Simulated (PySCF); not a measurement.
Species: (Et2Ga-mu-SeMe)2 (C10H26Ga2Se2). The columns A, B, C and D hold Mulliken, IAO, Hirshfeld and ESP-fitted charges (e) of one PBE0/pcSseg-1 (pcSseg-2 on Ga) density (PySCF), in a shuffled order. Coordinates in Å (PBE0-D3(BJ)/def2-SVP); the density's dipole moment is (1.18, 2.06, -0.19) D.

```csv
atom,x,y,z,A,B,C,D
Ga1,0.710,-0.458,1.458,+0.366,+0.298,+0.532,+0.321
C2,-0.079,-2.163,2.109,-0.509,-0.109,-0.527,-0.192
C3,-0.184,-3.280,1.077,-0.272,-0.212,-0.390,-0.124
C4,2.349,0.400,2.179,-0.500,+0.048,-0.526,-0.193
C5,3.552,-0.535,2.090,-0.272,-0.463,-0.391,-0.121
Se6,1.052,-0.719,-1.040,-0.319,-0.226,+0.021,+0.004
C7,2.157,0.867,-1.336,-0.343,-0.362,-0.509,-0.124
Ga8,-1.218,0.407,-1.083,+0.387,+0.346,+0.532,+0.321
C9,-1.072,1.940,-2.337,-0.502,+0.004,-0.526,-0.194
C10,-0.945,1.473,-3.784,-0.272,-0.467,-0.391,-0.121
C11,-2.610,-1.012,-1.163,-0.512,-0.117,-0.527,-0.192
C12,-3.409,-1.245,0.114,-0.277,-0.251,-0.390,-0.124
Se13,-1.169,1.233,1.313,-0.304,-0.282,+0.032,+0.001
C14,-0.195,2.922,1.123,-0.350,-0.128,-0.513,-0.125
H15,-1.068,-1.943,2.547,+0.159,+0.020,+0.136,+0.023
H16,0.553,-2.486,2.955,+0.151,+0.033,+0.138,+0.027
H17,0.796,-3.529,0.640,+0.129,+0.058,+0.131,+0.029
H18,-0.843,-3.003,0.238,+0.132,+0.076,+0.125,+0.030
H19,-0.594,-4.209,1.509,+0.117,+0.052,+0.134,+0.035
H20,2.147,0.674,3.229,+0.164,+0.001,+0.139,+0.027
H21,2.561,1.345,1.654,+0.134,+0.016,+0.122,+0.020
H22,4.470,-0.083,2.502,+0.118,+0.099,+0.134,+0.035
H23,3.772,-0.821,1.047,+0.122,+0.126,+0.126,+0.029
H24,3.381,-1.475,2.641,+0.130,+0.125,+0.131,+0.037
H25,3.178,0.649,-1.000,+0.161,+0.153,+0.160,+0.048
H26,1.763,1.727,-0.782,+0.153,+0.131,+0.146,+0.041
H27,2.160,1.092,-2.410,+0.161,+0.159,+0.161,+0.048
H28,-0.219,2.583,-2.066,+0.135,+0.014,+0.123,+0.019
H29,-1.976,2.561,-2.207,+0.161,+0.023,+0.138,+0.026
H30,-0.043,0.857,-3.937,+0.125,+0.119,+0.127,+0.030
H31,-1.803,0.853,-4.091,+0.130,+0.111,+0.131,+0.037
H32,-0.887,2.315,-4.495,+0.120,+0.114,+0.134,+0.035
H33,-3.287,-0.723,-1.986,+0.152,+0.044,+0.138,+0.027
H34,-2.127,-1.947,-1.494,+0.156,+0.021,+0.136,+0.023
H35,-4.189,-2.013,-0.019,+0.117,+0.060,+0.134,+0.035
H36,-2.767,-1.584,0.943,+0.133,+0.094,+0.125,+0.030
H37,-3.912,-0.327,0.458,+0.132,+0.066,+0.131,+0.029
H38,-0.344,3.328,0.116,+0.163,+0.051,+0.155,+0.046
H39,0.873,2.771,1.319,+0.165,+0.035,+0.151,+0.044
H40,-0.603,3.622,1.863,+0.159,+0.122,+0.166,+0.049
```

**Question.** Which column most likely holds the ESP-fitted charges?

**Answer.** B. Σ q r misses the density's dipole by 0.06 D (B), 0.81 D (D), 0.81 D (A), 1.23 D (C). Charges fitted to the outside potential are the only set here that is tied to the molecule's multipoles.

**Question.** And the Hirshfeld charges?

**Answer.** D. The mean sizes are 0.075 e (D), 0.131 e (B), 0.222 e (A), 0.234 e (C), and Hirshfeld charges are commonly the smallest of these schemes.

As computed, A = Mulliken, B = ESP-fitted, C = IAO, D = Hirshfeld. Hydrogens on carbon: Mulliken +0.12 to +0.17, ESP-fitted 0.00 to +0.16, IAO +0.12 to +0.17, Hirshfeld +0.02 to +0.05 e.

The Mulliken scheme gives each basis function's population to the atom it is centred on and halves the overlap population of two atoms between them. The Hirshfeld scheme divides the density at each point in proportion to the densities of the neutral, spherically averaged free atoms.

One conformer (not necessarily the lowest) at the PBE0-D3(BJ)/def2-SVP geometry, without solvent, vibrations or thermal averaging. The calculation is non-relativistic, for gallium and selenium too.

The PBE0/pcSseg-1 Ga:pcSseg-2 NMR shielding run behind this (40 atoms in its input) took 4.1 min of wall time on 2 threads of AMD EPYC 9R45, with a peak memory of 5.8 GiB. The host was shared with other jobs, which can slow a run.
